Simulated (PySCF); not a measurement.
Ligands exchanged one at a time, Sn OCH3-SH. Isolated molecules, 0 K electronic values unless said otherwise. One relaxed conformer stands for each flexible species; it need not be the lowest. Strings in code marks are SMILES.

Quantity: redistribution energy (mixed species minus the weighted end members), in kJ/mol.

Level 1: BP86/6-31G* (LANL2DZ on Sn) // PBE0-D3(BJ)/def2-SVP (PySCF)
Level 2: PBE/6-31G* (LANL2DZ on Sn) // PBE0-D3(BJ)/def2-SVP (PySCF)
Level 3: SVWN5/6-31G* (LANL2DZ on Sn) // PBE0-D3(BJ)/def2-SVP (PySCF)
Level 4: frozen-core MP2/6-31G* (LANL2DZ on Sn) // PBE0-D3(BJ)/def2-SVP (PySCF)

| species | level 2 | level 3 | level 4 |
|---|---|---|---|
| 1 of 4 OCH3 replaced by SH: `[O](C)[Sn]([O]C)([SH])[O]C` | 0.25 | -1.64 | 1.98 |
| 2 of 4 OCH3 replaced by SH: `[Sn]([SH])([SH])([O]C)[O]C` | -2.94 | -6.74 | -0.37 |
| 3 of 4 OCH3 replaced by SH: `[SH][Sn]([SH])([O]C)[SH]` | -0.40 | -3.05 | 1.91 |

Question: What does level 1 give for each?

Answer: 
- 1 of 4 OCH3 replaced by SH: `[O](C)[Sn]([O]C)([SH])[O]C`: 0.71
- 2 of 4 OCH3 replaced by SH: `[Sn]([SH])([SH])([O]C)[O]C`: -2.07
- 3 of 4 OCH3 replaced by SH: `[SH][Sn]([SH])([O]C)[SH]`: 0.25
